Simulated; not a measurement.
Total energies of NiI2(THF)2 (C₈H₁₆I₂NiO₂) from the program at PBE-D4/def2-TZVP, gas phase (1 Eh = 27.2114 eV = 2625.5 kJ/mol). The reference geometry is relaxed at r2SCAN-D4/def2-SVP.

```xyz
29

Ni    0.863   -0.870    0.942
I     1.024    0.175    3.243
I     1.718   -2.938   -0.243
O     1.239    0.664   -0.294
C     2.661    0.911   -0.496
C     2.767    2.414   -0.695
C     1.625    2.934    0.181
C     0.532    1.920   -0.098
H     2.986    0.300   -1.350
H     3.195    0.578    0.412
H     3.754    2.800   -0.399
H     2.599    2.680   -1.753
H     1.905    2.890    1.247
H     1.319    3.963   -0.060
H    -0.179    1.776    0.728
H    -0.017    2.143   -1.031
O    -1.082   -0.820    0.455
C    -1.916   -1.655    1.310
C    -3.039   -2.135    0.405
C    -2.337   -2.225   -0.952
C    -1.469   -0.981   -0.938
H    -2.233   -1.041    2.166
H    -1.296   -2.492    1.676
H    -3.460   -3.093    0.744
H    -3.856   -1.394    0.372
H    -1.697   -3.122   -0.996
H    -3.031   -2.246   -1.806
H    -0.547   -1.061   -1.532
H    -2.029   -0.076   -1.235
```

```
                 state                       geometry  energy (Eh)
      charge 0 triplet                      reference  -2568.15049
      charge 1 quartet                      reference  -2567.88634
     charge -1 doublet                      reference  -2568.20733
     charge -1 doublet  relaxed at r2SCAN-D4/def2-SVP  -2568.22751
      charge 0 singlet  relaxed at r2SCAN-D4/def2-SVP  -2568.14449
free Ni atom (triplet)                              –  -1508.03861
 free I atom (doublet)                              –   -297.66548
 free O atom (triplet)                              –    -75.00967
 free C atom (triplet)                              –    -37.79597
 free H atom (doublet)                              –     -0.49962
```

In the def2 sets I takes a core potential; there is no spin–orbit coupling. Single mean-field runs in def2-TZVP are fitted with def2-universal-jkfit.

Other spin states of the ions weren't run at this level and may lie lower.

Task: Work out the vertical ionisation energy to the quartet.

Result: E(charge 1 quartet) − E(charge 0 triplet) = -2567.88634 − (-2568.15049) = 0.26415 Eh = 7.19 eV. For comparison, −ε of the highest occupied level of the spin that leaves is 4.86 eV at this level, 2.33 eV less.

Task: Work out the vertical electron affinity, to the doublet.

Result: E(charge 0 triplet) − E(charge -1 doublet) = -2568.15049 − (-2568.20733) = 0.05684 Eh = 1.55 eV. The basis lacks diffuse functions, which makes affinities too small.

Task: Give the fundamental gap IE − EA, the Mulliken electronegativity (IE + EA)/2 and the hardness (IE − EA)/2.

Result: From the values in Eh: IE − EA = 0.26415 − 0.05684 = 0.20731 Eh = 5.64 eV; (IE + EA)/2 = 4.37 eV; (IE − EA)/2 = 2.82 eV.

Task: How much does the charge -1 doublet relax, and what is the adiabatic electron affinity?

Result: Relaxation: -2568.20733 − (-2568.22751) = 0.02018 Eh = 0.55 eV. Adiabatic electron affinity: 0.07702 Eh = 2.10 eV, without zero-point energy. Bonds change on the way (1 lost, 0 formed), so the relaxed form is another species. 

Task: Which of the charge 0 states is lowest, and how far above it are the others?

Result: The triplet. singlet: -2568.14449 − (-2568.15049) = 0.00600 Eh = 15.8 kJ/mol.

Task: What is the binding energy per atom against free atoms?

Result: Atoms: 1 × (-1508.03861) + 2 × (-297.66548) + 2 × (-75.00967) + 8 × (-37.79597) + 16 × (-0.49962) = -2563.75059 Eh. Binding: -2563.75059 − (-2568.15049) = 4.39990 Eh = 119.73 eV, or 4.13 eV for each of 29 atoms (no zero-point energy, no counterpoise term).

At PBE-D4/def2-TZVP the highest occupied level of the charge -1 doublet lies above zero (up to 1.32 eV). By energy differences its removal costs 1.55 eV (vertical, to the charge 0 triplet, at PBE-D4/def2-TZVP); self-interaction error and the lack of diffuse functions both raise the level. At PBE-D4/def2-TZVP the highest occupied level of the relaxed charge -1 doublet lies above zero (up to 0.18 eV). By energy differences its removal costs 2.10 eV (each at its own geometry, to the charge 0 triplet, at PBE-D4/def2-TZVP); self-interaction error and the lack of diffuse functions both raise the level. The restricted singlet is unstable towards broken spin symmetry in Hartree–Fock (as tested in another run); at PBE-D4/def2-TZVP this wasn't settled.

Cost: 5 timed runs behind this (PBE-D4/def2-TZVP single point; inputs of 29 atoms) took 17 to 73 s of wall time each (median 20 s), on one NVIDIA H100 GPU, with 2 threads of AMD EPYC 7R13. Launch command: `dft run in.yaml --threads 2 --pin off --events-out ev --progress --plain --max-ram 32768MiB --backend cuda --devices 0, --max-vram 18GiB`. The hosts and some GPUs were shared, and the program was a development build.
